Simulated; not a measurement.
Reactions of CH$_{8}$BFSi$_{2}$ (`B[SiH2][SiH2]CF`).

Program: an electronic-structure code. Geometries: PBE0-D4/def2-TZVP. ΔE: electronic, gas phase. CCSD(T)/CBS adds triple-zeta CCSD(T) − MP2 to the extrapolated MP2 energy (def2 sets, frozen cores). This one scheme is used for every species. Double bonds are as drawn, so ΔE can hold a change between cis and trans. Functionals use def2-TZVPP. For Br, Ge outer-core shells are correlated without core-valence functions, which leaves a few kJ/mol of doubt a bond. Scalar relativity is left out up to krypton. Each species was taken in one conformer, which may not be the lowest. Close contacts that the SMILES don't draw, and that count in the energies: F···B 1.84 Å in `B[SiH2][SiH2]CF`.

```tsv
reaction	r2SCAN-D4 (eV)	CCSD(T)/CBS(def2) (eV)
`B[SiH2][SiH2]CF` + `O=[C](O)[GeH3]` → `BO[C](=O)[GeH3]` + `FC[SiH2][SiH3]`	-1.03	-1.16
`B[SiH2][SiH2]CF` + `C[SiH2]N` → `FC[SiH3]` + `B[SiH2][SiH](C)N`	0.18	0.17
`B[SiH2][SiH2]CF` + `COC[SiH2]F` → `B[SiH2]COC` + `FC[SiH2][SiH2]F`	0.39	0.30
`B[SiH2][SiH2]CF` + `C[SiH](F)[SiH2]O` → `B[SiH2][SiH](C)F` + `O[SiH2][SiH2]CF`	0.15	0.11
`B[SiH2][SiH2]CF` + `O/C=C\CBr` → `FC[SiH2]CBr` + `B[SiH2]/C=C/O`	-0.16	-0.08
`B[SiH2][SiH2]CF` + `BO` → `BO[SiH2]B` + `FC[SiH3]`	-0.44	-0.59
`B[SiH2][SiH2]CF` + `BN` → `BBN` + `FC[SiH2][SiH3]`	0.27	0.23
`B[SiH2][SiH2]CF` + `BO[SiH2]F` → `BO[SiH2]B` + `FC[SiH2][SiH2]F`	0.64	0.57
`B[SiH2][SiH2]CF` + `[CH3][GeH2][CH3]` → `B[CH2][GeH2][CH3]` + `FC[SiH2][SiH3]`	-0.22	-0.29
`B[SiH2][SiH2]CF` + `OBF` → `BBO` + `FC[SiH2][SiH2]F`	0.71	0.58
```

Largest T1 diagnostic: 0.015, for `BO[C](=O)[GeH3]`.

Wall-clock times of runs on species here (5 to 15 atoms): PBE0-D4/def2-TZVPP single point (25 runs), 0.65 to 9.1 s each; PBE0-D4/def2-TZVP vibrational analysis (15 runs), 9 s to 11 min each. They ran on 2 to 4 threads of various AMD EPYC, Arm Neoverse and Intel Xeon processors (where recorded). Some hosts were shared with other jobs. The program was a development build.
